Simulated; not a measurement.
The numbers below are computed, except where a source is named.
All-electron atom: neutral molybdenum in [Kr] 4d5 5s1.

Level of theory: scalar-relativistic Kohn-Sham, LDA (Slater exchange, Perdew-Wang correlation), spin-polarised, spherical densities, finite nucleus; open shells are filled with parallel spins first (spin-orbit coupling, left out, can overturn this in heavy ions); Fermi nuclear charge, rms radius 4.4091 fm (a radial shooting solver on a logarithmic mesh with Libxc functionals).

Energy parts (hartree):
part                       energy
total                 -4044.51248
kinetic                4168.89465
electron-nucleus      -9752.26531
Hartree                1658.24921
exchange-correlation   -119.39104

Orbitals (lengths in bohr, moments of r in powers of bohr; r(max) is where P^2 peaks; r(90%) holds 90 % of the orbital's charge):
| orbital | occ. | eigenvalue (hartree) | r(max) | <r> | <r^4> | r(90%) |
|---|---|---|---|---|---|---|
| 1s up | 1 | -727.4070 | 0.02290 | 0.03521 | 7.235e-06 | 0.0631 |
| 1s down | 1 | -727.4064 | 0.02290 | 0.03521 | 7.235e-06 | 0.0631 |
| 2s up | 1 | -102.7458 | 0.1298 | 0.1539 | 0.001341 | 0.238 |
| 2s down | 1 | -102.7284 | 0.1298 | 0.1539 | 0.001341 | 0.238 |
| 2p up | 3 | -91.92077 | 0.1036 | 0.1340 | 0.0009592 | 0.218 |
| 2p down | 3 | -91.90722 | 0.1036 | 0.1340 | 0.0009590 | 0.218 |
| 3s up | 1 | -17.44998 | 0.3841 | 0.4298 | 0.06946 | 0.635 |
| 3s down | 1 | -17.43711 | 0.3841 | 0.4297 | 0.06932 | 0.635 |
| 3p up | 3 | -13.90366 | 0.3774 | 0.4313 | 0.07663 | 0.652 |
| 3p down | 3 | -13.88967 | 0.3774 | 0.4311 | 0.07639 | 0.652 |
| 3d up | 5 | -8.11476 | 0.3219 | 0.4157 | 0.08408 | 0.665 |
| 3d down | 5 | -8.09610 | 0.3220 | 0.4154 | 0.08351 | 0.664 |
| 4s up | 1 | -2.38533 | 0.9888 | 1.109 | 2.977 | 1.62 |
| 4s down | 1 | -2.29335 | 0.9846 | 1.103 | 2.907 | 1.61 |
| 4p up | 3 | -1.43996 | 1.072 | 1.241 | 5.062 | 1.85 |
| 4p down | 3 | -1.33945 | 1.066 | 1.232 | 4.931 | 1.83 |
| 4d up | 5 | -0.17162 | 1.396 | 1.975 | 54.55 | 3.27 |
| 4d down | 0 | -0.06309 | 1.383 | 2.141 | 113.7 | 3.70 |
| 5s up | 1 | -0.17760 | 2.878 | 3.443 | 300.7 | 5.14 |
| 5s down | 0 | -0.10020 | 3.074 | 3.916 | 576.9 | 6.05 |
| 5p up | 0 | -0.05193 | 3.843 | 4.826 | 1346 | 7.43 |
| 5p down | 0 | -0.01154 | 5.014 | 6.931 | 8212 | 11.3 |
| 6s up | 0 | -0.00069 | 10.96 | 21.11 | 1426000 | 39.0 |

The highest occupied level is 4d up at -4.670 eV. The spin density at the nucleus is 8.84 e/bohr^3 (1s -0.01, 2s -0.65, 3s 0.09, 4s -2.36, 5s 11.77). The electron density at the nucleus is 9.227e+04 e/bohr^3 (large components only).

Time and hardware: the calculation behind this took 0.2 s of wall time on one thread (processor not recorded).
